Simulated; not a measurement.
Q: These are the eigenvalues of the occupied orbitals of an atom or ion with whole-number occupations (eV). All-electron calculation, Dirac Kohn-Sham, PBE, spin-unpolarised, spherical densities, point nucleus. Program: a radial shooting solver on a logarithmic mesh with Libxc functionals.

1s1/2: -98498.67
2s1/2: -17953.01
2p1/2: -17269.85
2p3/2: -14518.10
3s1/2: -4434.364
3p1/2: -4125.563
3p3/2: -3503.146
3d3/2: -3004.006
3d5/2: -2873.761
4s1/2: -1089.518
4p1/2: -953.5963
4p3/2: -797.1373
4d3/2: -577.8119
4d5/2: -548.6749
4f5/2: -262.4107
4f7/2: -255.3674
5s1/2: -243.2807
5p1/2: -194.0728
5p3/2: -161.3133
5d3/2: -90.7790
5d5/2: -86.2970
6s1/2: -61.0202
6p1/2: -47.9075

Which element is it, and in what charge state? The configuration may be excited. Open shells, if any, fill j = l - 1/2 first.

A: Z = 86, radon, charge +4: Rn4+ in [Hg] 6p2. The list shows which subshells hold electrons but not how many an open one holds; the 1s level, -3619.8 hartree, gives Z - s = 85.1 by -(Z - s)^2/2, which with screening and relativity narrows Z to a few neighbours, and the depths of the outer levels then fix element, charge and occupations together.

Cost: the run behind this took 0.39 s (wall time) on one thread (processor not recorded).
